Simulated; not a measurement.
U I, 92 electrons, occupied as [Rn] 5f3 6d1 7s2 (the NIST ground configuration).

Method: scalar-relativistic Kohn-Sham, r2SCAN, spin-polarised, spherical densities, finite nucleus; open shells are filled with parallel spins first (spin-orbit coupling, left out, can overturn this in heavy ions); meta-GGA in the generalised Kohn-Sham scheme; Fermi nuclear charge, rms radius 5.8571 fm; computed with a radial shooting solver on a logarithmic mesh with Libxc functionals.

Energy parts (hartree):
| part | energy |
|---|---|
| total | -27964.7549 |
| kinetic | 32843.9479 |
| electron-nucleus | -70746.8315 |
| Hartree | 10410.2473 |
| exchange-correlation | -472.1187 |

Orbitals (lengths in bohr, moments of r in powers of bohr; r(max) is where P^2 peaks):
orbital	occ.	eigenvalue (hartree)	r(max)	<r>	<r^2>	<r^4>
1s down	1	-4264.786	0.008129	0.01366	0.0002620	1.962e-07
1s up	1	-4264.786	0.008129	0.01366	0.0002620	1.962e-07
2s up	1	-798.7947	0.04830	0.05732	0.003912	0.00002686
2s down	1	-798.7943	0.04830	0.05732	0.003912	0.00002686
2p up	3	-663.9815	0.04127	0.05340	0.003497	0.00002444
2p down	3	-663.9812	0.04127	0.05340	0.003497	0.00002444
3s up	1	-202.2409	0.1366	0.1478	0.02502	0.0009454
3s down	1	-202.2275	0.1366	0.1478	0.02502	0.0009453
3p up	3	-164.6742	0.1394	0.1520	0.02684	0.001128
3p down	3	-164.6603	0.1394	0.1520	0.02684	0.001128
3d up	5	-131.8993	0.1141	0.1384	0.02238	0.0008734
3d down	5	-131.8886	0.1141	0.1384	0.02238	0.0008733
4s up	1	-51.85427	0.3044	0.3201	0.1156	0.01910
4s down	1	-51.84721	0.3044	0.3202	0.1156	0.01910
4p up	3	-39.53526	0.3251	0.3445	0.1347	0.02647
4p down	3	-39.53042	0.3251	0.3446	0.1348	0.02648
4d up	5	-27.04068	0.3283	0.3578	0.1473	0.03343
4d down	5	-27.03483	0.3284	0.3578	0.1473	0.03341
4f up	7	-13.82135	0.2861	0.3548	0.1474	0.03888
4f down	7	-13.80954	0.2862	0.3547	0.1473	0.03879
5s up	1	-11.57180	0.6348	0.6698	0.5010	0.3519
5s down	1	-11.53031	0.6340	0.6685	0.4992	0.3492
5p up	3	-7.78453	0.7043	0.7530	0.6359	0.5780
5p down	3	-7.72560	0.7031	0.7512	0.6329	0.5728
5d up	5	-3.73928	0.7964	0.8848	0.8892	1.200
5d down	5	-3.66225	0.7947	0.8824	0.8850	1.192
6s up	1	-1.82942	1.354	1.477	2.438	8.551
6s down	1	-1.75225	1.357	1.485	2.466	8.771
6p up	3	-0.90961	1.613	1.817	3.720	20.86
6p down	3	-0.84287	1.617	1.829	3.773	21.69
7s up	1	-0.16859	3.460	3.994	17.98	492.9
5f up	3	-0.14706	1.061	1.483	2.780	19.60
7s down	1	-0.14223	3.675	4.312	21.02	684.2
6d up	1	-0.10084	2.368	3.159	11.90	272.7
5f down	0	-0.05996	1.058	1.532	3.062	28.48
6d down	0	-0.05339	2.433	3.506	14.95	449.0

The highest occupied level is 6d up at -2.744 eV. For comparison, the ionisation energy in NIST's Atomic Spectra Database is 6.194 eV (measured). In exact Kohn-Sham theory the highest level is minus the ionisation energy, but local and semilocal functionals leave it too shallow, through self-interaction and a potential that decays too fast; potentials with the right tail come closer. The density falls to 0.001 e/bohr^3 at r = 5.40 bohr. Spin moment in Bohr magnetons: 4. The electron density at the nucleus is 6.763e+06 e/bohr^3 (large components only).

Time and hardware: the calculation behind this took 0.28 s of wall time on one thread (processor not recorded).
